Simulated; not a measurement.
Consider the atomization: `[SiH3]CC[SiH3]` → 2 C• + 10 H• + 2 Si•.

Computed with an electronic-structure code on PBE0-D4/def2-TZVP structures; ΔE is electronic, products minus reactants. CBS: MP2 limit from def2 TZ/QZ plus the TZ coupled-cluster correction, frozen cores. This one scheme is used for every species, atoms too. Functionals use def2-TZVPP. Open shells (•) are unrestricted, without spin–orbit coupling. Spin–orbit coupling would lower the free atoms: a little for C, Si. Each species was taken in one conformer, which may not be the lowest.

| level | ΔE (kcal/mol) |
| --- | --- |
| PBE-D4 | 1126.4 |
| ωB97X-V | 1134.8 |
| B2PLYP | 1115.5 |
| PBE | 1119.6 |
| r2SCAN | 1126.3 |
| PBE0 | 1117.3 |
| HF/def2-QZVPP | 870.3 |
| HF/CBS(def2) | 870.6 |

What does CCSD(T)/CBS give? (An estimate is asked.)

The calculation gave: +1129.9 kcal/mol. The listed levels differ from it by -3.5, 4.9, -14.4, -10.3, -3.6, -12.6, -259.6, -259.3 kcal/mol.

Largest T1 diagnostic among the species: 0.012.

From PBE to PBE0 (25 % exact exchange), in def2-TZVPP and without D4, ΔE moves by −2.3 kcal/mol: exact exchange takes away binding that semilocal exchange gives to molecules. In def2-TZVPP, CCSD(T) changes the Hartree–Fock value by +236.5 kcal/mol (the triples alone add +9.7 kcal/mol) and MP2 changes it by +233.1 kcal/mol; breaking electron pairs costs correlation energy, which Hartree–Fock lacks.

For atomizations the MP2-based limit and the directly extrapolated one differ by several kJ/mol either way, and by 10 to 25 for some Ge, Se and Sn compounds, so smaller differences from it don't rank the levels.

Wall-clock times of runs on species here (14 atoms): PBE-D4/def2-TZVPP single point, 2.5 s; PBE0-D4/def2-TZVPP single point, 2.9 s; wB97X-V/def2-TZVPP single point, 6 s; PBE0-D4/def2-TZVP relaxation, 17 s; MP2/def2-QZVPP single point, 23 s; CCSD(T)/def2-TZVPP single point, 2 min. They ran on 4 threads of AMD EPYC 7B13. The hosts were shared, so the times are rough. The program was a development build.
